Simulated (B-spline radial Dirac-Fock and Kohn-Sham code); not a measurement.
## Binding energies of Zr⁴⁺

System: Zr⁴⁺, configuration 1s2 2s2 2p6 3s2 3p6 3d10 4s2 4p6, inside a Watson sphere of charge -4 and radius 2.7 Å (a model of the Madelung potential; inside it an electron's potential energy is raised by 21.3 eV); nuclear rms radius 4.2694 fm (A = 90).

Level of theory: relaxed Dirac-Fock hole states (ΔSCF) with Breit and QED corrections and a finite nucleus; an atomic code on a B-spline grid. The model has no electron correlation. Energies are counted from the vacuum level.

All terms are in eV, carry their sign (relaxation lowers the binding energy) and add up to the binding energy; ⟨r⟩ is the mean radius of the orbital in the initial state.

```csv
subshell,−ε (Koopmans),relaxation,Breit,QED,binding energy,⟨r⟩ (bohr)
K,18131.4,-53.51,-31.01,-15.37,18031.5,0.037
L1,2602.6,-25.70,-2.54,-1.76,2572.7,0.162
L2,2375.6,-28.48,-4.36,0.18,2342.9,0.139
L3,2289.1,-27.82,-2.88,0.00,2258.4,0.143
M1,475.7,-7.32,-0.29,-0.31,467.8,0.455
M2,389.6,-7.50,-0.55,0.04,381.6,0.453
M3,375.3,-7.24,-0.30,0.01,367.8,0.462
M4,224.1,-8.05,-0.09,0.03,216.0,0.449
M5,221.5,-7.95,0.01,0.03,213.6,0.452
N1,87.72,-0.84,-0.03,-0.05,86.80,1.198
N2,60.65,-0.78,-0.06,0.01,59.81,1.306
N3,58.63,-0.74,-0.03,0.00,57.87,1.330
```

For the deepest level, K (1s), the Breit terms make up -0.172 % of the binding energy, QED -0.085 % and orbital relaxation -0.297 %.

Spin-orbit splittings: 2p 84.48 eV, 3p 13.86 eV, 3d 2.40 eV, 4p 1.95 eV.

Values without a named source are computed, but for edge energies of neutral atoms, which are taken from tables.
